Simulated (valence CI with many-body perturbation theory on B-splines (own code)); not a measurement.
# Cm XLVIII: M1 decay

Computed by configuration interaction combined with many-body perturbation theory (CI+MBPT): three valence electrons over a frozen Dirac-Fock core [Kr] 4d10, radial functions for each j: 7 s, 7 p, 7 d, 7 f, 4 g, 2 h, with the one-electron correlation potential Σ1 (screened to all orders), the two-electron term Σ2, the three-electron term Σ3, Breit, model QED; selected single and double excitations, second order for the rest, scaled by the run's own slope (own B-spline code, finite nucleus).

The last digits are not significant, and no measured levels were compared; by estimate large intervals hold to a few tenths of a per cent, small ones and those within an open d or f shell to about a per cent. The list stops below the first excitations out of the core.

Lines 51 to 100 of 120 in falling wavelength, among levels below 2100900 cm⁻¹, chosen from the decays that carry over 1 % of a level's rate. Wavelengths and rates use the calculated energies. Weak lines are less certain than strong ones. Lines between different terms over intervals too small for the method are left out, as are lines whose strength nearly cancels. The highest levels of a list are the least certain. Branching is blank where the lifetime is uncertain.

Levels are named by their leading jj configuration (3d3/2^4 stands for four electrons in 3d with j = 3/2), which in mixed levels can hold well under half, so a name can repeat and another be missing. Letters in brackets count levels of one name in rising energy.

| λ vac (nm) | Upper | Lower | Type | A (s⁻¹) | Branch % |
| --- | --- | --- | --- | --- | --- |
| 70.88 | (4f5/2 4f7/2^2) J=1/2 | (4f5/2^2 4f7/2) J=3/2 [b] | M1 | 4.61e+04 | 79.8 |
| 70.72 | (4f5/2^2 4f7/2) J=3/2 [b] | (4f5/2^3) J=5/2 | M1 | 1.55e+04 | 87.3 |
| 70.62 | (4f5/2 4f7/2^2) J=7/2 [a] | (4f5/2^2 4f7/2) J=7/2 [a] | M1 | 1.86e+04 | 22.3 |
| 70.29 | (4f5/2 4f7/2^2) J=1/2 | (4f5/2^2 4f7/2) J=1/2 | M1 | 6.08e+03 | 10.5 |
| 68.96 | (4f5/2 4f7/2^2) J=7/2 [a] | (4f5/2^2 4f7/2) J=5/2 [a] | M1 | 5.89e+04 | 70.8 |
| 68.61 | (4f5/2 4f7/2^2) J=5/2 [a] | (4f5/2^2 4f7/2) J=7/2 [b] | M1 | 8.11e+03 | 13.1 |
| 68.21 | (4f5/2 4f7/2^2) J=13/2 [b] | (4f5/2^2 4f7/2) J=11/2 [b] | M1 | 1.37e+04 | 39.0 |
| 67.54 | (4f5/2 4f7/2^2) J=15/2 | (4f5/2^2 4f7/2) J=13/2 | M1 | 3.11e+04 | 56.4 |
| 67.26 | (4f7/2^3) J=9/2 | (4f5/2^2 4f7/2) J=7/2 [c] | M1 | 7.95e+03 |  |
| 66.81 | (4f5/2 4f7/2^2) J=9/2 [b] | (4f5/2^2 4f7/2) J=7/2 [b] | M1 | 5.92e+04 | 70.6 |
| 66.16 | (4f5/2 4f7/2^2) J=11/2 [a] | (4f5/2^2 4f7/2) J=13/2 | M1 | 4.96e+03 | 8.3 |
| 65.91 | (4f7/2^3) J=11/2 | (4f5/2 4f7/2^2) J=9/2 [b] | M1 | 4.01e+04 |  |
| 64.23 | (4f5/2 4f7/2^2) J=3/2 [a] | (4f5/2^2 4f7/2) J=3/2 [a] | M1 | 7.64e+04 | 80.5 |
| 63.32 | (4f5/2 4f7/2^2) J=3/2 [a] | (4f5/2^2 4f7/2) J=5/2 [a] | M1 | 1.17e+04 | 12.3 |
| 62.95 | (4f5/2 4f7/2^2) J=3/2 [b] | (4f5/2^2 4f7/2) J=3/2 [b] | M1 | 2.65e+04 |  |
| 62.79 | (4f5/2 4f7/2^2) J=3/2 [b] | (4f5/2^2 4f7/2) J=5/2 [b] | M1 | 1.41e+04 |  |
| 62.61 | (4f5/2^2 4f7/2) J=7/2 [c] | (4f5/2^2 4f7/2) J=7/2 [a] | M1 | 3.63e+03 | 12.7 |
| 62.49 | (4f5/2 4f7/2^2) J=3/2 [b] | (4f5/2^2 4f7/2) J=1/2 | M1 | 5.13e+04 |  |
| 62.12 | (4f5/2 4f7/2^2) J=9/2 [a] | (4f5/2^2 4f7/2) J=9/2 [a] | M1 | 6.76e+04 | 64.5 |
| 61.31 | (4f5/2^2 4f7/2) J=7/2 [c] | (4f5/2^2 4f7/2) J=5/2 [a] | M1 | 3.94e+03 | 13.8 |
| 61.20 | (4f5/2 4f7/2^2) J=13/2 [a] | (4f5/2^2 4f7/2) J=11/2 [a] | M1 | 1.11e+05 | 91.5 |
| 61.16 | (4f7/2^3) J=9/2 | (4f5/2 4f7/2^2) J=11/2 [a] | M1 | 1.53e+04 |  |
| 59.96 | (4f7/2^3) J=9/2 | (4f5/2 4f7/2^2) J=7/2 [a] | M1 | 4.05e+04 |  |
| 59.56 | (4f5/2 4f7/2^2) J=7/2 [a] | (4f5/2^2 4f7/2) J=9/2 [a] | M1 | 1.40e+03 | 1.7 |
| 59.31 | (4f5/2^2 4f7/2) J=9/2 [a] | (4f5/2^3) J=9/2 | M1 | 4.78e+04 | 99.3 |
| 58.42 | (4f5/2 4f7/2^2) J=11/2 [a] | (4f5/2^2 4f7/2) J=9/2 [a] | M1 | 3.79e+04 | 63.7 |
| 58.42 | (4f5/2 4f7/2^2) J=5/2 [b] | (4f5/2^2 4f7/2) J=3/2 [b] | M1 | 2.63e+04 | 18.2 |
| 58.28 | (4f5/2 4f7/2^2) J=5/2 [b] | (4f5/2^2 4f7/2) J=5/2 [b] | M1 | 5.52e+04 | 38.3 |
| 57.98 | (4f5/2 4f7/2^2) J=13/2 [b] | (4f5/2^2 4f7/2) J=15/2 | M1 | 5.46e+03 | 15.5 |
| 57.83 | (4f5/2 4f7/2^2) J=5/2 [a] | (4f5/2^2 4f7/2) J=7/2 [a] | M1 | 1.93e+04 | 31.2 |
| 57.58 | (4f7/2^3) J=9/2 | (4f5/2 4f7/2^2) J=9/2 [a] | M1 | 4.97e+04 |  |
| 57.45 | (4f5/2 4f7/2^2) J=5/2 [a] | (4f5/2^2 4f7/2) J=3/2 [a] | M1 | 2.01e+04 | 32.5 |
| 56.82 | (4f7/2^3) J=15/2 | (4f5/2 4f7/2^2) J=13/2 [a] | M1 | 9.08e+04 |  |
| 56.71 | (4f5/2 4f7/2^2) J=5/2 [a] | (4f5/2^2 4f7/2) J=5/2 [a] | M1 | 7.59e+03 | 12.2 |
| 56.54 | (4f5/2 4f7/2^2) J=9/2 [b] | (4f5/2^2 4f7/2) J=7/2 [a] | M1 | 4.91e+03 | 5.9 |
| 55.66 | (4f5/2^2 4f7/2) J=1/2 | (4f5/2^3) J=3/2 | M1 | 3.64e+04 | 98.0 |
| 55.56 | (4f5/2 4f7/2^2) J=17/2 | (4f5/2^2 4f7/2) J=15/2 | M1 | 3.08e+04 | 95.9 |
| 55.42 | (4f5/2^2 4f7/2) J=5/2 [b] | (4f5/2^3) J=3/2 | M1 | 2.09e+04 | 43.4 |
| 55.29 | (4f5/2^2 4f7/2) J=3/2 [b] | (4f5/2^3) J=3/2 | M1 | 8.72e+02 | 4.9 |
| 53.36 | (4f5/2 4f7/2^2) J=9/2 [c] | (4f5/2^2 4f7/2) J=9/2 [b] | M1 | 1.32e+04 |  |
| 52.52 | (4f5/2 4f7/2^2) J=1/2 | (4f5/2^2 4f7/2) J=3/2 [a] | M1 | 5.04e+03 | 8.7 |
| 52.04 | (4f5/2 4f7/2^2) J=5/2 [b] | (4f5/2^2 4f7/2) J=7/2 [b] | M1 | 2.57e+04 | 17.9 |
| 51.45 | (4f5/2 4f7/2^2) J=9/2 [a] | (4f5/2^2 4f7/2) J=11/2 [a] | M1 | 1.22e+04 | 11.7 |
| 51.31 | (4f5/2^2 4f7/2) J=7/2 [a] | (4f5/2^3) J=9/2 | M1 | 1.12e+04 | 93.8 |
| 51.21 | (4f5/2 4f7/2^2) J=11/2 [b] | (4f5/2^2 4f7/2) J=13/2 | M1 | 4.97e+03 | 9.9 |
| 50.34 | (4f5/2 4f7/2^2) J=7/2 [b] | (4f5/2^2 4f7/2) J=5/2 [b] | M1 | 4.16e+04 | 68.5 |
| 49.40 | (4f5/2 4f7/2^2) J=13/2 [b] | (4f5/2^2 4f7/2) J=13/2 | M1 | 1.41e+04 | 40.2 |
| 48.89 | (4f5/2 4f7/2^2) J=11/2 [a] | (4f5/2^2 4f7/2) J=11/2 [a] | M1 | 1.38e+04 | 23.2 |
| 48.43 | (4f5/2 4f7/2^2) J=9/2 [c] | (4f5/2^2 4f7/2) J=11/2 [b] | M1 | 1.92e+04 |  |
| 48.20 | (4f5/2 4f7/2^2) J=7/2 [c] | (4f5/2^2 4f7/2) J=9/2 [b] | M1 | 3.36e+04 | 66.0 |

Run time: the run behind this took 44 s (wall time) on one thread of Intel Xeon at 2.3 GHz. The host was shared with other jobs.
